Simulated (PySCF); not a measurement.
Choosing a molecule for a target property.

All species are isolated and taken at one optimised geometry, non-relativistic unless stated; the electronic structure was computed with PySCF and density fitting.

The conformers computed, where there is a choice (atom-mapped SMILES and torsion angles):
- `[CH3:1][c:2]1[o:3][c:4]([C:5]([F:6])([F:7])[F:8])[p:9][c:10]1[CH:11]=[O:12]`: O3–C4–C5–F6 -179°, P9–C10–C11–O12 180°
- `[SiH3:1][O:2][CH:3]=[C:4]1[CH2:5][CH2:6]1`: Si1–O2–C3–C4 180°
- `[CH3:1][S:2]/[C:3](=[CH:4]/[F:5])[C@@H:6]([CH3:7])[C:8]#[N:9]`: C1–S2–C3–C4 -3°, S2–C3–C6–C7 115°
- `[CH3:1][O:2][C@@H:3]1[S:4][Si@H:5]([S:6][CH3:7])[C@@H:8]1[CH3:9]`: C1–O2–C3–S4 -68°, S4–Si5–S6–C7 64°
- `[CH2:1]=[CH:2][C:3]1=[C:4]([CH:5]([CH3:6])[CH3:7])[P@@H:8]1=[O:9]`: C1–C2–C3–C4 177°, C3–C4–C5–C6 123°

(1) Wanted: smallest rotational constant below 0.7 GHz (GFN2-xTB) and HOMO–LUMO gap below 6.4 eV (PBE0/pcSseg-1), at GFN2-xTB geometries. Which candidate meets both?
A. `Cc1oc(C(F)(F)F)pc1C=O`
B. `[SiH3]OC=C1CC1`
C. `CO[C@@H]1S[Si@H](SC)[C@@H]1C`
D. `CC(C)(F)F`
E. `CS/C(=C/F)[C@@H](C)C#N`

(2) Wanted: dipole moment between 0.8 D and 3 D (PBE0/pcSseg-1) and HOMO energy above -7.5 eV (PBE0/pcSseg-1), at GFN2-xTB geometries. Which candidate meets both?
A. `c1(C)oc(C(F)(F)F)pc1C=O`
B. `CO[C@@H]1S[Si@H](SC)[C@@H]1C`
C. `CC(C)(F)F`
D. `[SiH3]OC=C1CC1`
E. `C=CC1=C(C(C)C)[P@@H]1=O`

Answers

(1) A. Computed values:
```csv
species,smallest rotational constant,HOMO–LUMO gap
Cc1oc(C(F)(F)F)pc1C=O,0.416 GHz,5.61 eV
CO[C@@H]1S[Si@H](SC)[C@@H]1C,0.521 GHz,6.44 eV
CS/C(=C/F)[C@@H](C)C#N,0.820 GHz,6.34 eV
[SiH3]OC=C1CC1,1.087 GHz,6.88 eV
CC(C)(F)F,4.757 GHz,10.88 eV
```

(2) B. Computed values:
| species | dipole moment | HOMO energy |
| --- | --- | --- |
| [SiH3]OC=C1CC1 | 0.74 D | -6.57 eV |
| c1(C)oc(C(F)(F)F)pc1C=O | 0.93 D | -7.79 eV |
| CO[C@@H]1S[Si@H](SC)[C@@H]1C | 1.32 D | -6.77 eV |
| CC(C)(F)F | 2.40 D | -9.42 eV |
| C=CC1=C(C(C)C)[P@@H]1=O | 4.29 D | -7.11 eV |

Cost: 6 timed runs behind this (PBE0/pcSseg-1 NMR shielding; inputs of 11 to 21 atoms) took 9 s to 2.6 min of wall time each (median 30 s), on one thread of various AMD EPYC, Arm Neoverse and Intel Xeon processors (where recorded). Some hosts were shared, so the times are rough.
